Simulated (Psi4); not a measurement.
F₄Se (SMILES F[Se](F)(F)F), singlet, geometry from GFN2-xTB. This geometry is a square pyramid with Se at the apex, not the seesaw shape of the real molecule's ground state, and the results below are for the pyramid.

The Psi4 input:
```
memory 2 GB

molecule {
0 1
  Se   -0.00203224    0.00254110    0.35944284
  F     0.96817789    1.31904607   -0.34335275
  F     1.32333862   -0.96859697   -0.32517209
  F    -0.96433922   -1.32384594   -0.33559484
  F    -1.31949995    0.96379711   -0.35377550
}

set basis 3-21g

energy('tpss')
print_variables()
```

Task: What is the computed dipole moment (TPSS/3-21G (Psi4))?

Result: 2.74 D

Task: Give the total energy at the level TPSS/3-21G.

Result: -2787.2234 Eh

Task: What is the computed number of basis functions (TPSS/3-21G)?

Result: 59

Task: Give the nuclear repulsion energy at the level TPSS/3-21G.

Result: 464.1244 Eh
